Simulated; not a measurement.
Question: Isoelectronic series with 90 electrons, all held in the configuration [Rn] 6d2 7s2, which need not be the ground one along the series. Method: scalar-relativistic Kohn-Sham, r2SCAN, spin-polarised, spherical densities, finite nucleus; open shells are filled with parallel spins first (spin-orbit coupling, left out, can overturn this in heavy ions); meta-GGA in the generalised Kohn-Sham scheme; Fermi nuclear charge, rms radius of each element as measured or else 0.836 A^(1/3) + 0.57 fm; computed with a radial shooting solver on a logarithmic mesh with Libxc functionals. Total energies (hartree) and mean radii <r> (bohr) (* marks an orbital that is empty in some or all of the ions):

| ion | E (hartree) | 6d down* | 6d up | 7s down |
|---|---|---|---|---|
| Th | -26436.6301 | 3.269 | 3.084 | 4.295 |
| U2+ | -27963.3394 | 2.387 | 2.352 | 3.268 |
| Pu4+ | -29547.2979 | 2.015 | 2.001 | 2.752 |
| Cm6+ | -31190.6307 | 1.780 | 1.773 | 2.415 |
| Cf8+ | -32893.7678 | 1.609 | 1.605 | 2.169 |
| Fm10+ | -34659.0560 | 1.476 | 1.473 | 1.978 |
| No12+ | -36488.9872 | 1.369 | 1.366 | 1.823 |
| Rf14+ | -38385.1292 | 1.279 | 1.277 | 1.693 |
| Sg16+ | -40351.0622 | 1.202 | 1.200 | 1.582 |
| Hs18+ | -42389.4486 | 1.135 | 1.134 | 1.485 |
| Cn22+ | -46693.0484 | 1.024 | 1.024 | 1.325 |
| Fl24+ | -48967.0413 | 0.9776 | 0.9769 | 1.257 |
| Lv26+ | -51328.3164 | 0.9354 | 0.9348 | 1.195 |
| Og28+ | -53781.6133 | 0.8971 | 0.8964 | 1.139 |

Estimate the row of Ds20+.

Answer: E (hartree) -44501.2126; 6d down* 1.076; 6d up 1.076; 7s down 1.400.

Time and hardware: 15 timed runs behind this took 0.37 to 0.44 s of wall time each (median 0.42 s), on one thread (processor not recorded).
